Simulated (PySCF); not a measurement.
Structure problem from calculated spectra and properties.

Formula: C6H12O.

| Quantity | Value |
| --- | --- |
| Dipole | 1.26 D [PBE0/def2-SVPD] |
| UV, first state | lowest singlet excitation: 6.73 eV (184 nm, f = 0.026) [TDDFT PBE0/def2-SVPD] |
| Rotational structure | rotational constants A, B, C: 6.224, 1.076, 0.994 GHz [GFN2-xTB] |
| UV, strongest line | among the 6 lowest singlet transitions: S3 at 7.11 eV (174 nm, f = 0.256) [TDDFT PBE0/def2-SVPD] |
| 13C NMR | chemical shifts (computed TMS as zero) by class: 154.9 (1 C), 116.6 (1 C), 69.6 (1 C), 39.9 (1 C), 39.4 (1 C), 24.5 (1 C) ppm [GIAO PBE0/pcSseg-1] |
| 1H NMR | chemical shifts (computed TMS as zero) by class: 5.09 (1 H), 5.01 (1 H), 3.85 (2 H), 1.90 (2 H), 1.88 (3 H), 1.55 (2 H), 0.10 (1 H) ppm [GIAO PBE0/pcSseg-1] |

Electronic properties: PySCF, gas phase, density fitting. Levels stand in brackets. NMR shifts are as computed; neighbouring signals can stand in another order in a measured spectrum. The structure is a single GFN2-xTB conformer in the gas phase; no vibrational or solvent corrections. Each NMR value is the plain mean over a class of atoms that symmetry, rotation or inversion makes alike.

Task: Give a SMILES that accounts for the data.

Result: Numbering: `[CH2:1]=[C:2]([CH3:3])[CH2:4][CH2:5][CH2:6][OH:7]`. Its formula, C6H12O, gives 1 degree of unsaturation: 0 rings and 1 π bond in the structure found. 6 carbons fall into 6 classes; from least to most shielded: fully substituted alkene carbon [C2] (154.9 ppm), terminal =CH2 carbon [C1] (116.6 ppm), carbinol carbon (C–OH) [C6] (69.6 ppm), allylic carbon [C4] (39.9 ppm), chain CH2 carbon [C5] (39.4 ppm), allylic carbon [C3] (24.5 ppm). Hydrogen classes from least to most shielded: 1 H on a terminal =CH2 carbon, C1 (5.09 ppm), 1 H on a terminal =CH2 carbon, C1 (5.01 ppm), 2 H on a carbinol carbon (C–OH), C6 (3.85 ppm), 2 H on an allylic carbon, C4 (1.90 ppm), 3 H on an allylic carbon, C3 (1.88 ppm, a mean of values up to 0.6 ppm apart in this geometry), 2 H on a chain CH2 carbon, C5 (1.55 ppm, a mean of values up to 1.0 ppm apart in this geometry), 1 H on an alcohol oxygen, O7 (0.10 ppm). The optimised geometry has point group C1 and is an asymmetric top. Structure: `C=C(C)CCCO`. Computed isomers that give other values at the same levels: `C=COCCCC` (rotational constant A: 10.715 GHz; this holds for the one conformer computed); `CC(C)(C)[C@H]1CO1` (13C chemical shifts (computed TMS as zero) by class: 58.1 (1 C), 40.7 (1 C), 33.4 (1 C), 27.0 (3 C) ppm); `C=CCCOCC` (rotational constant A: 3.909 GHz; this holds for the one conformer computed). The assignments are read from this structure; whether some other isomer fits the data as well wasn't checked.

Shape of the structure used: `[CH2:1]=[C:2]([CH3:3])[CH2:4][CH2:5][CH2:6][OH:7]`: C1–C2–C4–C5 -116°, C2–C4–C5–C6 175°, C4–C5–C6–O7 176°, H–O7–C6–C5 58°.

Timing: 5 timed runs behind this (inputs of 19 atoms) took 30 to 82 s of wall time each (median 52 s), on one thread of Arm Neoverse N1 or Intel Xeon Platinum 8488C (where recorded). Of these: PBE0/pcSseg-1 NMR shielding (2 runs), 30 to 52 s each; TDDFT PBE0/def2-SVPD, 82 s. The times give a sense of scale, and aren't a controlled comparison. Some hosts were shared with other jobs, which can slow a run.
